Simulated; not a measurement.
`FC(F)[O][ZnH]` + `C[SiH2]O` → `C[SiH2][O][ZnH]` + `OC(F)F`  (ligand exchange at a Zn–O bond)

Gas-phase electronic energies from the program, PBE0-D4/def2-TZVP geometries. CCSD(T)/CBS is the MP2 limit (def2-TZVPP, def2-QZVPP) plus CCSD(T) − MP2 in def2-TZVPP, frozen cores. This one scheme is used for every species. Functionals use def2-TZVPP. Scalar relativity is left out up to krypton. One conformer a species, not always the lowest.

| level | ΔE (kJ/mol) |
| --- | --- |
| r2SCANh | 0.7 |
| RPA@PBE/def2-TZVPP | -0.8 |
| CCSD/def2-SVP | -4.0 |
| CCSD/CBS(def2) | -1.8 |

**Question.** What does CCSD(T)/CBS give? (Estimate.)

**Answer.** The calculation gave: -1.5 kJ/mol. The listed levels differ from it by 2.2, 0.7, -2.5, -0.3 kJ/mol.

**Question.** What do rigid-rotor, harmonic-oscillator terms from PBE0-D4/def2-TZVP frequencies (298.15 K, 1 bar) make of the CCSD(T)/CBS value? (Best estimate.)

**Answer.** The calculation gave: ΔZPE = +3.4 kJ/mol, ΔH = +1.4 kJ/mol, ΔS = -3 J/(mol·K), ΔG = +2.5 kJ/mol. Modes under 50 cm⁻¹ make the entropy rough.

Largest T1 diagnostic among the species: 0.015.

Leaving LDA and LC-ωPBE aside and taking each functional with its dispersion term where it has one, the values, not all of them listed here, spread over 4.7 kJ/mol, from PBE-QIDH to revPBE-D4.

Wall times of runs on species here (6 to 10 atoms): revPBE-D4/def2-TZVPP single point (4 runs), 1.2 to 3.1 s each on 2 to 4 threads; PBE0-D4/def2-TZVP vibrational analysis (4 runs), 39 s to 2.5 min each on 2 to 4 threads, plus one NVIDIA H100 GPU for one of the runs. They ran on AMD EPYC 7R13 or Arm Neoverse N1 (where recorded). Some hosts and some GPUs were shared with other jobs. The program was a development build.
